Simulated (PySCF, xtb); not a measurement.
C₅H₆O₂, SMILES C(=O)(C)[C@@H]1OC=C1. The values are those of a single conformer.

Harmonic wavenumbers (cm⁻¹) from xtb with GFN2-xTB at its own minimum, in rising order: 53, 127, 165, 210, 377, 465, 527, 594, 696, 814, 845, 923, 958, 983, 1003, 1005, 1045, 1089, 1155, 1186, 1193, 1251, 1361, 1437, 1442, 1627, 1777, 2971, 3023, 3034, 3061, 3149, 3219.

Problem. What does PBE0-D3(BJ)/def2-SVP in PySCF give at its own minimum? (An estimate is asked for; the answer gives what the named calculation found.)

Solution. 65, 146, 184, 226, 388, 470, 551, 610, 712, 832, 908, 941, 942, 995, 1010, 1022, 1071, 1169, 1180, 1249, 1292, 1332, 1374, 1421, 1439, 1650, 1872, 3068, 3133, 3160, 3204, 3248, 3325. Paired by order, the mean absolute difference is 45 cm⁻¹ and the zero-point energies are 61.1 and 63.2 kcal/mol.
